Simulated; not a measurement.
Rh XIII, configuration [Ar] 3d10 4s2 4p2.75 4f0.25 (fractional occupations, a model configuration). Calculated with a radial shooting solver on a logarithmic mesh with Libxc functionals: scalar-relativistic Kohn-Sham, PBE, spin-polarised, spherical densities, point nucleus; open shells are filled with parallel spins first (spin-orbit coupling, left out, can overturn this in heavy ions).

Local quantities along the radius. ELF = 1/(1 + alpha^2) is the electron localisation function; alpha = (tau - tau_W)/tau_unif compares the Pauli kinetic energy density with that of the uniform gas (summed over spins); -r V(r) is the screened charge that the Kohn-Sham potential of spin up presents (atomic units). tau is taken from the large components.

r (bohr),ELF,alpha,-r V(r)
0.00144,1.000,0.02197,44.75
0.00186,1.000,0.02232,44.66
0.002403,0.999,0.02321,44.54
0.003129,0.999,0.02488,44.39
0.004042,0.999,0.02753,44.20
0.005221,0.999,0.03171,43.95
0.006744,0.999,0.03835,43.64
0.008711,0.998,0.04927,43.24
0.01125,0.995,0.06823,42.73
0.01465,0.989,0.1052,42.07
0.01893,0.969,0.1788,41.28
0.02445,0.896,0.3403,40.31
0.03158,0.676,0.6920,39.14
0.0408,0.387,1.257,37.74
0.0527,0.316,1.470,36.10
0.06862,0.505,0.9903,34.18
0.08864,0.725,0.6163,32.07
0.1145,0.755,0.5696,29.69
0.1479,0.529,0.9430,27.11
0.1911,0.291,1.561,24.38
0.2468,0.478,1.045,21.75
0.3188,0.746,0.5836,19.24
0.4151,0.748,0.5807,16.98
0.5363,0.420,1.175,15.29
0.6927,0.240,1.780,14.16
0.8948,0.656,0.7247,13.60
1.156,0.754,0.5714,13.05
1.493,0.289,1.569,12.64
1.944,0.008,11.15,12.48
2.511,0.000,106.0,12.23
3.244,0.000,1047,12.08

On this mesh the ELF has minima near r = 0.053, 0.19, 0.69 bohr, which separate the shells, and maxima near 0.10 (0.77), 0.37 (0.78), 1.0 (0.77).

The run behind this took 0.21 s of wall time on one thread (processor not recorded).
